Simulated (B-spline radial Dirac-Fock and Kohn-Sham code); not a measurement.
# Th¹¹⁺: scattering cross sections and density moments

System: thorium as Th¹¹⁺ in the configuration [Xe] 4f14 5d10 6s1.

Input file task.json (cfg lists n, l and occupation; rrms is the nuclear radius in fm):

```json
{"items": [{
  "Z": 90,
  "q": 11,
  "cfg": [[1, 0, 2], [2, 0, 2], [2, 1, 6], [3, 0, 2], [3, 1, 6], [3, 2, 10], [4, 0, 2], [4, 1, 6], [4, 2, 10], [4, 3, 14], [5, 0, 2], [5, 1, 6], [5, 2, 10], [6, 0, 1]],
  "A": 232,
  "rrms": 5.7848,
  "do": ["scatter"],
  "s": [0.0, 0.05, 0.06, 0.07, 0.09, 0.11, 0.14, 0.17, 0.21, 0.27, 0.33, 0.41, 0.51, 0.64, 0.8, 0.99, 1.24, 1.54, 1.92, 2.39, 2.97, 3.7, 4.61],
  "pz": [0, 0.1, 0.2, 0.3, 0.4, 0.5, 0.6, 0.8, 1.0, 1.2, 1.4, 1.6, 1.8, 2.0, 2.5, 3.0, 4.0, 5.0, 7.0, 10.0, 15.0, 20.0, 30.0, 40.0, 60.0, 100.0],
  "hv_scatter": [2000, 10000, 17479.3, 20000, 30000, 100000, 200000, 1000000]
}]}
```

Launch: `python xray_run.py task.json out`

Level of theory: Dirac-Fock densities; an atomic code on a B-spline grid.

```
Sum of ⟨r⟩                          : 31.26 bohr
Sum of ⟨r²⟩                         : 21.90 bohr²
Sum of ⟨1/r⟩                        : 750.33 per bohr
Langevin diamagnetic susceptibility : -17.3 × 10⁻⁶ cm³/mol
Lamb shielding (α²/3)Σ⟨1/r⟩         : 13320 ppm
```

Coherent scattering is the Thomson cross section weighted by f₀², without anomalous dispersion; incoherent scattering is Klein-Nishina weighted by S. The Lamb formula is the non-relativistic shielding expression. Electron correlation is left out.

```
hν (keV)  coherent (b)  incoherent (b)  incoherent per electron (b)
       2          3944           1.182                       0.0150
      10          2026           10.90                        0.138
 17.4793          1169           17.56                        0.222
      20         995.7           19.19                        0.243
      30         587.7           24.02                        0.304
     100         93.34           31.56                        0.400
     200         27.86           29.15                        0.369
    1000         1.361           16.47                        0.208
```

Incoherent scattering overtakes coherent scattering between 100 and 200 keV.

Values without a named source are computed, but for edge energies of neutral atoms, which are taken from tables.
